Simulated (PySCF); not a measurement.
PySCF input (BP86/def2-TZVPD):

```python
from pyscf import gto, scf, dft

mol = gto.M(
    atom='''
    Sr   -0.08053828   -0.54825205   -0.21537451
    Cl    1.80220743    1.00554733   -1.39944353
    Cl   -1.62218068    0.21995724    1.88086892
    ''',
    basis='def2-tzvpd',
    ecp='def2-tzvp',
    charge=-1,
    spin=1,
    verbose=4,
)

mf = dft.UKS(mol, xc='bp86').density_fit(auxbasis='def2-universal-jkfit')
mf.grids.level = 3
mf.conv_tol = 1e-9
mf.max_cycle = 100
mf.max_memory = 1500
mf.kernel()
if not mf.converged:
    mf = mf.newton()
    mf.kernel(mf.make_rdm1())
for _ in range(2):
    mo, _, stable, _ = mf.stability(return_status=True)
    if stable:
        break
    mf.kernel(mf.make_rdm1(mo, mf.mo_occ))
mf.analyze()
```

Output from the last SCF cycle up to MO #104 (the remaining orbitals, the population analysis and the dipole moment follow it):

```
Extra cycle  E= -951.493642446479  delta_E= -4.55e-13  |g|= 4.85e-06  |ddm|= 9.74e-06
converged SCF energy = -951.493642446479  <S^2> = 0.75026721  2S+1 = 2.0002672
uhf_internal: lowest eigs of H = [0.34359156 0.38487797 0.39513674]
<class 'pyscf.df.df_jk.DFUKS'> wavefunction is stable in the internal stability analysis
**** SCF Summaries ****
Total Energy =                        -951.493642446478589
Nuclear Repulsion Energy =              98.131478712957488
One-electron Energy =                -1526.314863286901527
Two-electron Energy =                  476.689742127465536
Two-electron Coulomb Energy =          537.899582920197531
DFT Exchange-Correlation Energy =      -61.209840792732010
HOMO-LUMO gap [eV] =                     0.839411572826379
**** MO energy ****
                             alpha | beta                alpha | beta
MO #1   energy= -100.506867665826  | -100.506807483354  occ= 1 | 1
MO #2   energy= -100.506865691173  | -100.50680542718   occ= 1 | 1
MO #3   energy= -8.97222083956266  | -8.9721598576512   occ= 1 | 1
MO #4   energy= -8.97221226036224  | -8.9721513874667   occ= 1 | 1
MO #5   energy= -6.78858707251906  | -6.78842857167563  occ= 1 | 1
MO #6   energy= -6.78855155847063  | -6.78839242408246  occ= 1 | 1
MO #7   energy= -6.78817802340409  | -6.78815892846405  occ= 1 | 1
MO #8   energy= -6.7881772923385   | -6.78815821885812  occ= 1 | 1
MO #9   energy= -6.78804377032365  | -6.78800306484967  occ= 1 | 1
MO #10  energy= -6.78802972471134  | -6.78798801338661  occ= 1 | 1
MO #11  energy= -1.34887687413476  | -1.3468285897776   occ= 1 | 1
MO #12  energy= -0.682293571149234 | -0.679177661229172 occ= 1 | 1
MO #13  energy= -0.679733729696524 | -0.676863153266895 occ= 1 | 1
MO #14  energy= -0.678030000718642 | -0.675507648191839 occ= 1 | 1
MO #15  energy= -0.528733892089806 | -0.528451010273862 occ= 1 | 1
MO #16  energy= -0.523649742878123 | -0.523286528843653 occ= 1 | 1
MO #17  energy= -0.125747478889409 | -0.124890777008987 occ= 1 | 1
MO #18  energy= -0.113926068427766 | -0.11323354275422  occ= 1 | 1
MO #19  energy= -0.105828944470984 | -0.105635938104324 occ= 1 | 1
MO #20  energy= -0.105439962855064 | -0.105210179729759 occ= 1 | 1
MO #21  energy= -0.104283145069344 | -0.104071887658463 occ= 1 | 1
MO #22  energy= -0.101641341745564 | -0.101488445223331 occ= 1 | 1
MO #23  energy= 0.016485868460709  | 0.047333675044667  occ= 1 | 0
MO #24  energy= 0.0647394241680384 | 0.091663193959564  occ= 0 | 0
MO #25  energy= 0.0753410660180209 | 0.099067447051516  occ= 0 | 0
MO #26  energy= 0.0921835448614768 | 0.103464805971737  occ= 0 | 0
MO #27  energy= 0.109973631538595  | 0.122500172037925  occ= 0 | 0
MO #28  energy= 0.117987406585652  | 0.123468282170958  occ= 0 | 0
MO #29  energy= 0.120397169908831  | 0.129587216760269  occ= 0 | 0
MO #30  energy= 0.126759888249791  | 0.13275546733689   occ= 0 | 0
MO #31  energy= 0.129746318123203  | 0.136925325707176  occ= 0 | 0
MO #32  energy= 0.161315895472207  | 0.169417516446321  occ= 0 | 0
MO #33  energy= 0.174182409481631  | 0.173169137951613  occ= 0 | 0
MO #34  energy= 0.174560407907543  | 0.178451042204838  occ= 0 | 0
MO #35  energy= 0.17682474502302   | 0.179546125926918  occ= 0 | 0
MO #36  energy= 0.180063240860148  | 0.183597197786069  occ= 0 | 0
MO #37  energy= 0.183544268524279  | 0.188941277212679  occ= 0 | 0
MO #38  energy= 0.192289823481625  | 0.20033336847624   occ= 0 | 0
MO #39  energy= 0.195500292619104  | 0.205701000992027  occ= 0 | 0
MO #40  energy= 0.199128569905048  | 0.212568832715979  occ= 0 | 0
MO #41  energy= 0.20645836659734   | 0.215909792397873  occ= 0 | 0
MO #42  energy= 0.211594235101434  | 0.220033687889046  occ= 0 | 0
MO #43  energy= 0.211868393410526  | 0.223426436519424  occ= 0 | 0
MO #44  energy= 0.24012696385075   | 0.249719751048215  occ= 0 | 0
MO #45  energy= 0.250787159082679  | 0.259362049180873  occ= 0 | 0
MO #46  energy= 0.276109692467485  | 0.277457402617127  occ= 0 | 0
MO #47  energy= 0.31002140955325   | 0.312516319799954  occ= 0 | 0
MO #48  energy= 0.312221402283064  | 0.315394177204037  occ= 0 | 0
MO #49  energy= 0.31392159928313   | 0.317027081311659  occ= 0 | 0
MO #50  energy= 0.320334762664479  | 0.320983942873259  occ= 0 | 0
MO #51  energy= 0.334950847132291  | 0.338611104024003  occ= 0 | 0
MO #52  energy= 0.356683959292388  | 0.359382611456077  occ= 0 | 0
MO #53  energy= 0.366137552714641  | 0.3710702820039    occ= 0 | 0
MO #54  energy= 0.378647541822406  | 0.380950111952585  occ= 0 | 0
MO #55  energy= 0.383180091828416  | 0.387980999452491  occ= 0 | 0
MO #56  energy= 0.385645306304441  | 0.389327865545331  occ= 0 | 0
MO #57  energy= 0.395467689254692  | 0.397415837972553  occ= 0 | 0
MO #58  energy= 0.413569235063402  | 0.416252589778866  occ= 0 | 0
MO #59  energy= 0.588200114798058  | 0.588570237430249  occ= 0 | 0
MO #60  energy= 0.592750563365362  | 0.593250468955451  occ= 0 | 0
MO #61  energy= 0.600007660933561  | 0.603356927584033  occ= 0 | 0
MO #62  energy= 0.612737168309624  | 0.616795741238357  occ= 0 | 0
MO #63  energy= 0.663803255064514  | 0.680643832167621  occ= 0 | 0
MO #64  energy= 0.67273753431492   | 0.688428692340206  occ= 0 | 0
MO #65  energy= 0.706946103540917  | 0.714180392780595  occ= 0 | 0
MO #66  energy= 0.71294759025261   | 0.714280943120289  occ= 0 | 0
MO #67  energy= 0.71672898982028   | 0.717977294830177  occ= 0 | 0
MO #68  energy= 0.72287431697221   | 0.723167894618838  occ= 0 | 0
MO #69  energy= 0.730545655812443  | 0.735833669823275  occ= 0 | 0
MO #70  energy= 0.734210734288457  | 0.737096744672373  occ= 0 | 0
MO #71  energy= 0.745024121466575  | 0.746561545517451  occ= 0 | 0
MO #72  energy= 0.750239834081428  | 0.752092742655648  occ= 0 | 0
MO #73  energy= 0.752110676731199  | 0.753703477773568  occ= 0 | 0
MO #74  energy= 0.753694038800332  | 0.756134189776574  occ= 0 | 0
MO #75  energy= 0.769906897154387  | 0.774127055430379  occ= 0 | 0
MO #76  energy= 0.77412475272694   | 0.778387079636779  occ= 0 | 0
MO #77  energy= 0.790140532662231  | 0.799244272255403  occ= 0 | 0
MO #78  energy= 0.813301312902808  | 0.818121658002236  occ= 0 | 0
MO #79  energy= 0.839379049810632  | 0.84536791881431   occ= 0 | 0
MO #80  energy= 0.940926073138302  | 0.956215069457264  occ= 0 | 0
MO #81  energy= 0.964925980101503  | 0.9805628792582    occ= 0 | 0
MO #82  energy= 1.011412286211     | 1.01339021978896   occ= 0 | 0
MO #83  energy= 1.0188360950718    | 1.01985308978419   occ= 0 | 0
MO #84  energy= 1.15680081256838   | 1.16052130897948   occ= 0 | 0
MO #85  energy= 1.25418371422158   | 1.2576589753347    occ= 0 | 0
MO #86  energy= 2.00537918458726   | 2.00545599964227   occ= 0 | 0
MO #87  energy= 2.00781431055511   | 2.00787632769978   occ= 0 | 0
MO #88  energy= 2.00986727897301   | 2.00978032441315   occ= 0 | 0
MO #89  energy= 2.0129903605878    | 2.01297501012321   occ= 0 | 0
MO #90  energy= 2.03029382933995   | 2.03092146723625   occ= 0 | 0
MO #91  energy= 2.036467231923     | 2.03704378586537   occ= 0 | 0
MO #92  energy= 2.04350987445873   | 2.04412533673895   occ= 0 | 0
MO #93  energy= 2.0459945541409    | 2.04639502445732   occ= 0 | 0
MO #94  energy= 2.06415479368486   | 2.06492370658871   occ= 0 | 0
MO #95  energy= 2.09168581540274   | 2.09251023757049   occ= 0 | 0
MO #96  energy= 2.18574153047369   | 2.18588569659393   occ= 0 | 0
MO #97  energy= 2.18728092235583   | 2.18756096535211   occ= 0 | 0
MO #98  energy= 2.18814344622056   | 2.18835237255915   occ= 0 | 0
MO #99  energy= 2.19161139827812   | 2.19184754805171   occ= 0 | 0
MO #100 energy= 2.19343515951708   | 2.19326693273976   occ= 0 | 0
MO #101 energy= 2.19347250804581   | 2.19330392586409   occ= 0 | 0
MO #102 energy= 2.19348374014663   | 2.19331677050824   occ= 0 | 0
MO #103 energy= 2.19351467347966   | 2.19335813031376   occ= 0 | 0
MO #104 energy= 2.20048649065939   | 2.20092688615455   occ= 0 | 0
```
